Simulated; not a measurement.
Am80+, configuration [Ne] 3s2 3p3. Method: scalar-relativistic Kohn-Sham, exchange-only LDA, spin-polarised, spherical densities, point nucleus; open shells are filled with parallel spins first (spin-orbit coupling, left out, can overturn this in heavy ions); computed with a radial shooting solver on a logarithmic mesh with Libxc functionals.

Radial electron density D(r) = 4 pi r^2 rho(r):

r (bohr)   D(r) (e/bohr)   spin D(r)
0.0007295          17.67   -0.000404
0.0008095          20.20   -0.000268
0.0009054          23.30  -0.0000124
0.001005           26.55    0.000375
0.001115           30.18    0.000970
0.001247           34.56     0.00195
0.001384           39.08     0.00330
0.001535           44.07     0.00525
0.001717           49.97     0.00832
0.001905           55.94      0.0124
0.002114           62.38      0.0182
0.002365           69.79      0.0270
0.002624           77.06      0.0385
0.002911           84.61      0.0546
0.003256           92.94      0.0787
0.003613           100.7       0.110
0.004009           108.3       0.152
0.004485           116.0       0.215
0.004976           122.6       0.294
0.005521           128.2       0.401
0.006176           132.9       0.555
0.006853           135.9       0.746
0.007604           137.3       0.995
0.008505           136.9        1.35
0.009437           134.9        1.76
0.01047            131.5        2.28
0.01171            126.7        2.98
0.013              122.0        3.77
0.01442            117.7        4.68
0.01613            114.7        5.80
0.0179             114.2        6.93
0.01986            116.6        8.09
0.02221            122.7        9.25
0.02465            131.3        10.1
0.02735            141.7        10.6
0.03059            153.0        10.6
0.03394            161.5        9.87
0.03766            165.7        8.46
0.04212            163.3        6.24
0.04674            153.9        3.85
0.05186            138.1        1.62
0.05801            116.4       0.124
0.06437            95.11       0.281
0.07142            76.31        2.42
0.07989            61.84        7.02
0.08864            54.77        12.9
0.09836            52.68        19.1
0.11               52.90        24.7
0.1221             52.13        27.4
0.1355             48.17        27.0
0.1515             39.94        23.3
0.1681             29.99        18.0
0.1865             19.95        12.3
0.2086             11.11        7.02
0.2315             5.558        3.61
0.2569             2.380        1.59
0.2873            0.7899       0.544
0.3188            0.2337       0.166
0.3538           0.05637      0.0413
0.3957          0.009472     0.00719
0.4391          0.001396     0.00109

D(r) has 3 maxima, at r = 0.00785, 0.0386, 0.112 bohr, and minima at 0.0173, 0.101 bohr, inside which lie 1.90, 10.77 electrons.

The calculation behind this took 0.12 s on one thread (processor not recorded).
